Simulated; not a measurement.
Species: Ga I. Configuration: [Ar] 3d10 4p3 (not the ground configuration).

Calculated with a radial shooting solver on a logarithmic mesh with Libxc functionals: scalar-relativistic Kohn-Sham, SCAN, spin-polarised, spherical densities, finite nucleus; open shells are filled with parallel spins first; meta-GGA in the generalised Kohn-Sham scheme; Fermi nuclear charge, rms radius 3.9973 fm.

Energy parts (hartree):
part                       energy
total                 -1943.99575
kinetic                1977.08919
electron-nucleus      -4681.65382
Hartree                 836.50133
exchange-correlation    -75.93246

Orbitals (lengths in bohr, moments of r in powers of bohr):
orbital  occ.  eigenvalue (hartree)     <r^2>       <r^4>
1s up       1             -377.1626  0.003180  0.00002607
1s down     1             -377.1587  0.003180  0.00002607
2s down     1             -46.95130   0.05583    0.005418
2s up       1             -46.95028   0.05583    0.005418
2p up       3             -40.80675   0.04458    0.004011
2p down     3             -40.80511   0.04458    0.004011
3s up       1              -5.74073    0.4887      0.3867
3s down     1              -5.73979    0.4886      0.3854
3p up       3              -3.86205    0.5426      0.5165
3p down     3              -3.86000    0.5411      0.5100
3d up       5              -0.83759    0.8549       1.978
3d down     5              -0.82710    0.8126       1.677
4p up       3              -0.17804     10.36       190.2

The highest occupied level is 4p up at -4.845 eV. The electron density at the nucleus is 2.851e+04 e/bohr^3 (large components only). The spin density at the nucleus is 0.2829 e/bohr^3 (1s -0.1285, 2s 0.1851, 3s 0.2263). Spin moment in Bohr magnetons: 3.

Cost: the calculation behind this took 0.22 s of wall time on one thread (processor not recorded).
